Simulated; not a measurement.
All-electron atom: neutral holmium in [Xe] 4f(up 5.875, down 5.125) 6s2 (fractional occupations, a model configuration).

All-electron calculation, non-relativistic Kohn-Sham, r2SCAN, spin-polarised, spherical densities, point nucleus; meta-GGA in the generalised Kohn-Sham scheme; relativity is left out, which matters for an element this heavy. Program: a radial shooting solver on a logarithmic mesh with Libxc functionals.

Energy parts (eV):
total: -328415.92
kinetic: 328320.64
electron-nucleus: -780805.45
Hartree: 131129.06
exchange-correlation: -7060.18

Orbitals (lengths in bohr, moments of r in powers of bohr; <r^-3> diverges for s and p1/2; r(90%) holds 90 % of the orbital's charge):
orbital   occ.  eigenvalue (eV)  r(90%)  <r^-3>      <r^2>
1s up        1        -51871.10  0.0402       -  0.0006849
1s down      1        -51871.10  0.0402       -  0.0006849
2s up        1        -8358.451   0.147       -    0.01083
2s down      1        -8358.447   0.147       -    0.01083
2p up        3        -7967.003   0.132   10350   0.008044
2p down      3        -7966.999   0.132   10350   0.008044
3s up        1        -1861.021   0.360       -    0.06919
3s down      1        -1860.514   0.360       -    0.06918
3p up        3        -1684.542   0.352    2150    0.06459
3p down      3        -1684.080   0.352    2151    0.06457
3d up        5        -1356.596   0.324   370.2    0.05122
3d down      5        -1356.263   0.324   370.4    0.05120
4s up        1        -362.4785   0.797       -     0.3478
4s down      1        -361.6046   0.797       -     0.3478
4p up        3        -291.4143   0.824   471.7     0.3661
4p down      3        -290.5358   0.824   471.4     0.3662
4d up        5        -164.2890   0.898   68.84     0.4154
4d down      5        -163.4068   0.899   68.78     0.4157
5s up        1         -44.6445    2.00       -      2.151
5s down      1         -44.3325    2.00       -      2.163
5p up        3         -25.9698    2.30   57.57      2.788
5p down      3         -25.7420    2.31   56.90      2.807
4f up    5.875          -7.5873    1.38   10.47     0.8606
4f down  5.125          -6.7978    1.40   10.39     0.8825
6s up        1          -3.6014    6.50       -      22.07
6s down      1          -3.5762    6.53       -      22.27

The highest occupied level is 6s down at -3.576 eV. Virial ratio -V/T = 2.00029. Spin moment in Bohr magnetons: 0.75. The electron density at the nucleus is 2.145e+05 e/bohr^3.

Timing: the run behind this needed 0.23 s of wall time on one thread (processor not recorded).
